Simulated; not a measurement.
Reactions of C₄H₈S (`C=C(C)CS`).

Calculated with an electronic-structure code (gas phase, PBE0-D4/def2-TZVP geometries, no zero-point term in ΔE). CCSD(T)/CBS adds triple-zeta CCSD(T) − MP2 to the extrapolated MP2 energy (def2 sets, frozen cores). This one scheme is used for every species. DFT in def2-TZVPP. One conformer a species, not always the lowest. Close contacts that the SMILES don't draw, and that count in the energies: S···Al 2.54 Å in `[AlH2][O]CS`.

```
                                           reaction  PBE-D4 (kJ/mol)  HF/CBS(def2) (kJ/mol)
                  `C=C(C)CS` + H₂ → propene + CH₃SH              -37                    -73
             `C=C(C)CS` + `OBF` → `FBOCS` + propene               61                     48
              `C=C(C)CS` + `FCS` → `CSCF` + `C=CCS`               19                     16
   `C=C(C)CS` + `F[SiH3]` → `C=C(C)[SiH2]F` + CH₃SH              -27                    -29
`C=C(C)CS` + `[OH][AlH2]` → `[AlH2][O]CS` + propene               31                     42
`C=C(C)CS` + `C[SiH](O)S` → `CO[SiH](C)S` + `C=CCS`               74                     60
```

(1) Give the CCSD(T)/CBS values in the same order. (An estimate is asked.)

Largest T1 diagnostic: 0.013, for `FBOCS`.

## Answers

(1) The calculation gave: -40, 66, 20, -25, 47, 76 kJ/mol.

Wall-clock times of runs on species here: PBE0-D4/def2-TZVP vibrational analysis (12 runs), 0.15 s to 5.4 min each. They ran on 2 to 4 threads of various AMD EPYC, Arm Neoverse and Intel Xeon processors (where recorded). Some shared hosts; development build.
